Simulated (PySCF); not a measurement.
[RuCp(CO)2(NH3)]+: computed shieldings and shifts

[RuCp(CO)2(NH3)]+, [C7H8NO2Ru]+, point group C1.

Bonds: Ru1-C2, Ru1-C3, Ru1-C4, Ru1-C5, Ru1-C6, Ru1-C12, Ru1-C14, Ru1-N16, C2-C3, C2-C6, C3-C4, C4-C5, C5-C6, C12-O13, C14-O15. C2 carries H7; C3 carries H8; C4 carries H9; C5 carries H10; C6 carries H11; N16 carries H17, H18, H19.

Total charge +1.

GIAO calculations in PySCF 2.14.0 with density-fitted response routines on the PBE0-D3(BJ)/def2-SVP structure: isolated species, scalar relativity only through the core potential, equivalent atoms averaged; basis pcSseg-1 (def2-TZVP on Ru).

(1) Give the isotropic shieldings (ppm) with PBE0, wB97X-D.

(2) And the chemical shifts, against references computed in the same way?

(3) Which part of the shielding of O13/O15 depends on the functional?

Results:

(1) 
```tsv
atoms	environment	PBE0	wB97X-D
O13/O15	oxygen bonded to C	-107.0	-111.3
N16	nitrogen bonded to Ru, 3 H	297.9	300.5
C12/C14	carbon bonded to O, Ru	-33.5	-36.6
C2/C3/C4/C5/C6	carbon bonded to 2 C, Ru, H	91.3	91.7
H7/H8/H9/H10/H11	hydrogen on a carbon bonded to 2 C, Ru	25.85	26.01
H17/H18/H19	hydrogen on a nitrogen bonded to Ru	29.85	30.09
HOMO–LUMO gap (eV)	–	5.76	9.35
```

(2) 
```json
{"atoms": "O13/O15", "nucleus, reference": "17O, H2O", "PBE0": "441.6", "wB97X-D": "444.5"}
{"atoms": "N16", "nucleus, reference": "15N, NH3", "PBE0": "-32.2", "wB97X-D": "-36.5"}
{"atoms": "C12/C14", "nucleus, reference": "13C, TMS", "PBE0": "217.9", "wB97X-D": "221.1"}
{"atoms": "C2/C3/C4/C5/C6", "nucleus, reference": "13C, TMS", "PBE0": "93.1", "wB97X-D": "92.8"}
{"atoms": "H7/H8/H9/H10/H11", "nucleus, reference": "1H, TMS", "PBE0": "5.42", "wB97X-D": "5.37"}
{"atoms": "H17/H18/H19", "nucleus, reference": "1H, TMS", "PBE0": "1.41", "wB97X-D": "1.29"}
```

(3) Diamagnetic: PBE0 400, wB97X-D 401 ppm; paramagnetic: PBE0 -507, wB97X-D -512 ppm. The diamagnetic part, set mainly by inner electrons, hardly moves; the paramagnetic part goes with low-lying magnetically allowed excitations and carries the spread.

Ru is described by an effective core potential, so it has no shielding of its own here; spin–orbit effects on the atoms bonded to it, which can be large, are absent, and the values of these neighbours are rough. The averaged C atoms aren't alike in the static structure (σ from 82 to 111 ppm); the average presumes fast exchange among these sites. Unscaled 17O shifts of doubly bonded oxygen tend to come out too high, by tens of ppm or more. Experimental scales use liquid or dissolved standards, which lie at an offset from isolated NH3 (liquid NH3: subtract about 20 ppm) and H2O (liquid H2O: subtract about 36 ppm).

Wall-clock times with 19 atoms in the input: PBE0/pcSseg-1 Ru:def2-TZVP NMR shielding, 95 s; wB97X-D/pcSseg-1 Ru:def2-TZVP NMR shielding, 99 s. They ran on one thread of Arm Neoverse V1. Each time covers all that its run computed. The hosts were shared, so the times are rough.
